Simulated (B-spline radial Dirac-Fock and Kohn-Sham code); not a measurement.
Relativistic shifts of the levels of Es⁺

System: Es⁺ in the configuration [Rn] 5f11 7s1.

Both columns are ΔSCF binding energies of the configuration average from a radial finite-basis atomic code: non-relativistic Hartree-Fock with a point nucleus, and Dirac-Fock with a finite nucleus and the Coulomb interaction alone, averaged over the two j levels with weights 2j+1.

| shell | Hartree-Fock (eV) | Dirac-Fock (eV) | shift (eV) | shift (%) |
| --- | --- | --- | --- | --- |
| 1s | 117638.7 | 139360.2 | +21721.47 | +18.46 |
| 2s | 20857.5 | 26942.2 | +6084.67 | +29.17 |
| 2p | 20203.2 | 22318.1 | +2114.87 | +10.47 |
| 3s | 5443.3 | 7030.2 | +1586.95 | +29.15 |
| 3p | 5119.0 | 5733.3 | +614.34 | +12.00 |
| 3d | 4519.3 | 4490.6 | -28.72 | -0.64 |
| 4s | 1460.8 | 1907.9 | +447.06 | +30.60 |
| 4p | 1306.0 | 1474.0 | +167.97 | +12.86 |
| 4d | 1018.2 | 1008.2 | -9.94 | -0.98 |
| 5s | 336.7 | 452.4 | +115.74 | +34.38 |
| 5p | 272.2 | 310.7 | +38.54 | +14.16 |
| 5d | 157.3 | 151.1 | -6.18 | -3.93 |
| 5f | 23.78 | 14.32 | -9.46 | -39.78 |
| 6p | 33.25 | 37.53 | +4.28 | +12.87 |
| 7s | 9.61 | 11.41 | +1.81 | +18.79 |

Relativity binds 1s, 2s, 2p, 3s, 3p, 4s, 4p, 5s, 5p, 6p, 7s more strongly, among those listed most of all 5s in relative terms, and 3d, 4d, 5d, 5f more weakly, because the contracted s and p shells screen the nucleus better.

Values without a named source are computed, but for edge energies of neutral atoms, which are taken from tables.
